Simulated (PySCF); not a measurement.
**Vertical excitation energies**

B(NCMe)F3, C₂H₃BF₃N.
Cartesian coordinates in Å at the PBE0-D3(BJ)/def2-SVP level; atoms count from 1:
```
atom  x, y, z in Å
B1     0.0533    0.0048   -2.2344
N2     0.0337   -0.0034   -0.4753
C3     0.0105   -0.0105    0.6727
C4    -0.0262   -0.0198    2.1181
H5    -1.0695   -0.0767    2.4595
H6     0.4321    0.9003    2.5070
H7     0.5270   -0.8904    2.4977
F8     1.3766    0.0134   -2.5036
F9    -0.6122    1.1463   -2.5136
F10   -0.6008   -1.1408   -2.5238
```

Computed, not measured: TDDFT CAM-B3LYP/def2-SVPD, vertical, gas phase, core orbitals frozen in the response (PySCF).

Task: Predict the UV-vis stick spectrum at this level.

Result: 

| state | E (eV) | λ (nm) | f | main configurations (H = HOMO, L = LUMO) |
| --- | --- | --- | --- | --- |
| S1 | 7.81 | 158.8 | 0.0000 | H-2/H-1→L+1/L+2 (≥54%), H-6→L+1/L+2 (≥12%) |
| S2 | 8.13 | 152.5 | 0.0027 | H-2/H-1→L+1/L+2 (≥58%), H-6→L+1/L+2 (≥11%) |
| S3 | 8.13 | 152.5 | 0.0025 | H-2/H-1→L+1/L+2 (≥58%), H-7→L+1/L+2 (≥11%) |
| S4 | 9.25 | 134.0 | 0.0015 | H→L+1/L+2 (97%) |
| S5 | 9.25 | 134.0 | 0.0015 | H→L+1/L+2 (≥94%) |
| S6 | 9.52 | 130.3 | 0.0086 | H-3→L+1/L+2 (≥92%) |
| S7 | 9.52 | 130.3 | 0.0087 | H-3→L+1/L+2 (≥91%) |
| S8 | 9.68 | 128.1 | 0.0003 | H-2/H-1→L (≥65%), H-7→L (14%), H-4→L (9%) |
| S9 | 9.68 | 128.1 | 0.0004 | H-2/H-1→L (≥65%), H-6→L (14%), H-5→L (9%) |

Triplets, Tamm–Dancoff:

| state | E (eV) | λ (nm) | main configurations (H = HOMO, L = LUMO) |
| --- | --- | --- | --- |
| T1 | 6.45 | 192.3 | H-2/H-1→L+1/L+2 (≥45%), H-7→L+1/L+2 (≥13%) |
| T2 | 7.04 | 176.1 | H-2/H-1→L+1/L+2 (≥48%), H-7→L+1/L+2 (≥13%) |
| T3 | 7.04 | 176.1 | H-2/H-1→L+1/L+2 (≥48%), H-6→L+1/L+2 (≥13%) |

The lowest singlet comes at 159 nm (753 kJ/mol) in the vacuum ultraviolet; it is dark (f under 0.0005); its leading configuration is HOMO-2/HOMO-1→LUMO+1/LUMO+2 (≥54%). The strongest level in the table is S6/S7 at 9.52 eV (130 nm, f = 0.017 summed). S2/S3, S4/S5, S6/S7 and S8/S9 lie within about 0.01 eV of each other in each set. Löwdin shares by element: HOMO fluorine 100%; LUMO carbon 61%, hydrogen 21% or more (atoms not listed hold the other 18%). The listed states span 1.87 eV, and the widest gap between neighbours is 1.12 eV (S3 to S4). Orbital energies (eV): HOMO-3 -12.72, HOMO-2 -12.27, HOMO-1 -12.26, HOMO -11.87, LUMO 0.24, LUMO+1 0.28, LUMO+2 0.28. Weighted by f, the mean energy of these states is 9.22 eV. Orbitals of the list HOMO-3 to LUMO+2 that lie within 0.01 eV of each other are written together with a slash and their weights summed (≥ marks a lower bound); for degenerate orbitals outside that list single weights are arbitrary. The window holds the lowest 10 singlets. The highest level found (9.94 eV, f 0.269 so far) is left out, since the window may have cut off a degenerate partner.

On one thread, Arm Neoverse V1 (aarch64), shared host, this took 30 s (with the writing of density and orbital grids) and 0.83 GiB of memory at its peak.
